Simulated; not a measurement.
Species: Md. Configuration: [Rn] 5f(5/2: 6, 7/2: 6) 7s2 7p(1/2: 1, 3/2: 0) (not the ground configuration).

Calculated with a radial shooting solver on a logarithmic mesh with Libxc functionals: Dirac Kohn-Sham, PBE, spin-unpolarised, spherical densities, finite nucleus; Fermi nuclear charge, rms radius 5.89 fm (estimated from 0.836 A^(1/3) + 0.57 fm).

Energy parts (eV):
total: -974465.93
kinetic: 1263265.38
electron-nucleus: -2580222.71
Hartree: 358045.13
exchange-correlation: -15553.73

Orbitals (lengths in bohr, moments of r in powers of bohr; <r^-3> diverges for s and p1/2):
| orbital | occ. | eigenvalue (eV) | <r^2> | <1/r> | <r^4> | <r^-3> | small-component weight |
|---|---|---|---|---|---|---|---|
| 1s1/2 | 2 | -145771.1 | 0.0001990 | 146.4 | 1.174e-07 | - | 1.59e-01 |
| 2s1/2 | 2 | -28247.38 | 0.002882 | 37.89 | 0.00001510 | - | 3.82e-02 |
| 2p1/2 | 2 | -27374.20 | 0.001934 | 37.99 | 8.324e-06 | - | 3.85e-02 |
| 2p3/2 | 4 | -21216.00 | 0.003088 | 25.42 | 0.00001881 | 49880 | 3.11e-02 |
| 3s1/2 | 2 | -7339.353 | 0.01874 | 13.61 | 0.0005366 | - | 1.33e-02 |
| 3p1/2 | 2 | -6929.075 | 0.01663 | 13.55 | 0.0004450 | - | 1.33e-02 |
| 3p3/2 | 4 | -5475.909 | 0.02264 | 10.21 | 0.0008031 | 12900 | 1.11e-02 |
| 3d3/2 | 4 | -4830.153 | 0.01678 | 10.11 | 0.0004956 | 2318 | 1.10e-02 |
| 3d5/2 | 6 | -4553.151 | 0.01835 | 9.509 | 0.0005824 | 1678 | 1.05e-02 |
| 4s1/2 | 2 | -1970.521 | 0.08529 | 5.839 | 0.01041 | - | 5.00e-03 |
| 4p1/2 | 2 | -1778.064 | 0.08393 | 5.737 | 0.01031 | - | 4.91e-03 |
| 4p3/2 | 4 | -1381.817 | 0.1094 | 4.593 | 0.01736 | 3585 | 4.07e-03 |
| 4d3/2 | 4 | -1078.199 | 0.1062 | 4.421 | 0.01725 | 616.8 | 3.85e-03 |
| 4d5/2 | 6 | -1008.258 | 0.1139 | 4.209 | 0.01976 | 433.0 | 3.66e-03 |
| 4f5/2 | 6 | -608.1806 | 0.1025 | 3.974 | 0.01815 | 112.9 | 3.31e-03 |
| 4f7/2 | 8 | -588.6351 | 0.1060 | 3.894 | 0.01935 | 104.2 | 3.24e-03 |
| 5s1/2 | 2 | -458.9587 | 0.3468 | 2.656 | 0.1679 | - | 1.75e-03 |
| 5p1/2 | 2 | -378.7252 | 0.3683 | 2.546 | 0.1925 | - | 1.65e-03 |
| 5p3/2 | 4 | -275.2042 | 0.4806 | 2.106 | 0.3286 | 930.2 | 1.33e-03 |
| 5d3/2 | 4 | -157.7161 | 0.5775 | 1.888 | 0.4997 | 137.9 | 1.10e-03 |
| 5d5/2 | 6 | -142.4287 | 0.6233 | 1.802 | 0.5839 | 94.78 | 1.03e-03 |
| 6s1/2 | 2 | -67.7126 | 1.666 | 1.108 | 4.003 | - | 4.29e-04 |
| 6p1/2 | 2 | -43.4092 | 2.060 | 0.9876 | 6.358 | - | 3.46e-04 |
| 6p3/2 | 4 | -27.0361 | 2.987 | 0.7947 | 13.70 | 135.2 | 2.37e-04 |
| 5f5/2 | 6 | -13.3712 | 1.292 | 1.296 | 3.578 | 13.70 | 5.74e-04 |
| 5f7/2 | 6 | -11.1212 | 1.393 | 1.255 | 4.306 | 12.20 | 5.44e-04 |
| 7s1/2 | 2 | -5.9163 | 13.54 | 0.3633 | 287.2 | - | 4.84e-05 |
| 7p1/2 | 1 | -2.3777 | 24.06 | 0.2731 | 976.4 | - | 2.58e-05 |
| 7p3/2 | 0 | -1.4204 | 37.05 | 0.2194 | 2335 | 7.789 | 1.69e-05 |

The highest occupied level is 7p1/2 at -2.378 eV. The density falls to 0.001 e/bohr^3 at r = 5.28 bohr. The electron density at the nucleus is 1.328e+07 e/bohr^3.

The calculation behind this took 0.33 s on one thread (processor not recorded).
